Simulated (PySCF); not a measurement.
**NMR parameters from quadrupole coupling constants**

C₅H₉ClOSi₂.
Atom-mapped SMILES: `[CH:1]#[C:2]/[C:3](=[CH:4]/[SiH2:5][O:6][CH3:7])[SiH2:8][Cl:9]` (hydrogens: H10 on C1; H11 on C4; H12, H13 on Si5; H14, H15, H16 on C7; H17, H18 on Si8)

Geometry (GFN2-xTB, Å), atoms numbered from 1 in this order:
```
atom  x, y, z in Å
C1     4.0188   -0.5317   -0.5610
C2     2.8233   -0.4644   -0.4537
C3     1.4212   -0.3828   -0.3120
C4     0.6544   -0.2925   -1.4121
Si5   -1.2055   -0.1678   -1.4606
O6    -1.5397   -0.1797    0.1350
C7    -2.7871   -0.1153    0.7538
Si8    0.7525   -0.4051    1.4691
Cl9    2.3852   -0.5905    2.6770
H10    5.0621   -0.5912   -0.6545
H11    1.1531   -0.2882   -2.3756
H12   -1.6824    1.0792   -2.0736
H13   -1.8448   -1.3091   -2.1283
H14   -3.4044   -0.9716    0.4725
H15   -3.3129    0.8004    0.4741
H16   -2.6294   -0.1241    1.8323
H17   -0.0373   -1.5980    1.7534
H18    0.1641    0.8739    1.8527
```

Computed at PBE0/pcSseg-1 (PySCF, non-relativistic):

```
atom             environment  nucleus  spin I    Q (b)  CQ = χzz (MHz)      η
  O6      silyl ether oxygen      17O     5/2  -0.0256         -10.126  0.531
 Cl9  silicon-bound chlorine     35Cl     3/2  -0.0817         -39.836  0.046
```

Question: Give the quadrupolar product PQ = |CQ|√(1 + η²/3), the quadrupolar frequency νQ = 3|CQ|/[2I(2I − 1)] and the Larmor frequency ν0 = |g| × 7.62259 MHz/T × B at 14.1 T, with g(17O) = −0.75752, g(35Cl) = 0.54792.

Answer: 
```json
{"atom": "O6", "PQ (MHz)": "10.59", "νQ (MHz)": "1.519", "ν0 (MHz)": "81.42", "νQ/ν0": "0.019"}
{"atom": "Cl9", "PQ (MHz)": "39.85", "νQ (MHz)": "19.92", "ν0 (MHz)": "58.89", "νQ/ν0": "0.338"}
```

For O6: PQ = 10.13 × 1.0459, νQ = 10.13 × 0.1500, ν0 = 5.7742 MHz/T × 14.1 T.

For Cl9 νQ isn't small against ν0, so the high-field expansions of solid-state NMR fail there at this field.

Question: For half-integer spins with νQ below a tenth of ν0, find the second-order shift of the centre of gravity of the central transition at 14.1 and 18.8 T.

Answer: δ = −(3/40)(PQ/ν0)² [I(I + 1) − 3/4]/[I²(2I − 1)²], in ppm:

```tsv
site	14.1 T	18.8 T
17O at O6	-102	-57.1
```

Geometry: GFN2-xTB, one conformer, isolated molecule. GFN2-xTB bond lengths can be off by several hundredths of an ångström, more for odd bonds, and the gradients follow them. The small basis limits the accuracy of the gradients.

Timing: the PBE0/pcSseg-1 NMR shielding run behind this (18 atoms in its input) needed 76 s of wall time on one thread of Arm Neoverse N1, with a peak memory of 1.1 GiB. The host was shared with other jobs.
